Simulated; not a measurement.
Reactions of CH6SSiSn (`S=C[SiH2][SnH3]`).

Computed with an electronic-structure code on PBE0-D4/def2-TZVP structures; ΔE is electronic, products minus reactants. CBS: MP2 limit from def2 TZ/QZ plus the TZ coupled-cluster correction, frozen cores. This one scheme is used for every species, atoms too. Functionals use def2-TZVPP. No spin–orbit coupling; open shells (•) take unrestricted orbitals. Spin–orbit coupling would lower the free atoms: a little for C, S, Si; strongly for Sn. Elements past krypton have def2 core potentials. Bonds to Ge, Sn are less sure, by a few kJ/mol each and by 10 to 20 or more in all where they break to atoms, as the def2 sets lack core-valence functions. Scalar relativity is left out up to krypton. One conformer a species, not always the lowest.

```tsv
reaction	r2SCAN-D4 (eV)	PBE0-D4 (eV)	PBE-D4 (eV)	CCSD(T)/CBS(def2) (eV)
`S=C[SiH2][SnH3]` + H₂ → `[SiH3][SnH3]` + `C=S`	-0.14	-0.19	-0.11	-0.18
`S=C[SiH2][SnH3]` + `F[CH]1[O][GeH2]1` → `[SnH3][CH]1[O][GeH2]1` + `F[SiH2]C=S`	-1.23	-1.16	-1.06	-1.52
`S=C[SiH2][SnH3]` + H–F → `F[SiH2][SnH3]` + `C=S`	-1.19	-1.08	-1.04	-1.16
`S=C[SiH2][SnH3]` → C• + 6 H• + S• + Si• + Sn•	29.93	29.70	30.08	30.06
`S=C[SiH2][SnH3]` → `C1[SiH2][SnH2][S]1`	-1.50	-1.61	-1.49	-1.50
`S=C[SiH2][SnH3]` + SiH₄ → `[SiH3]C=S` + `[SiH3][SnH3]`	0.07	0.06	0.08	0.05
`S=C[SiH2][SnH3]` + `CC#CC[SiH3]` → `CC#[C][SnH3]` + `[SiH3]C[SiH2]C=S`	-0.14	-0.08	-0.02	-0.26
`S=C[SiH2][SnH3]` + `NCF` → `FC[NH][SnH3]` + `[SiH3]C=S`	0.49	0.56	0.57	0.40
`S=C[SiH2][SnH3]` + CH₃OH → `CO[SiH2][SnH3]` + `C=S`	-0.78	-0.72	-0.67	-0.81
`S=C[SiH2][SnH3]` + `FBF` → `F[B](F)[SnH3]` + `[SiH3]C=S`	0.52	0.53	0.52	0.50
```

Largest T1 diagnostic: 0.016, for `C=S`.

Wall-clock times of runs on species here (2 to 13 atoms): PBE-D4/def2-TZVPP single point (21 runs), 0.1 to 4 s each; r2SCAN-D4/def2-TZVPP single point (21 runs), 0.2 to 8 s each; PBE0-D4/def2-TZVP relaxation (21 runs), 0.15 to 90 s each; CCSD(T)/def2-TZVPP single point (21 runs), 0.1 s to 4.3 min each. They ran on 2 to 4 threads of various Arm Neoverse and Intel Xeon processors (where recorded). Some hosts were shared with other jobs. The program was a development build.
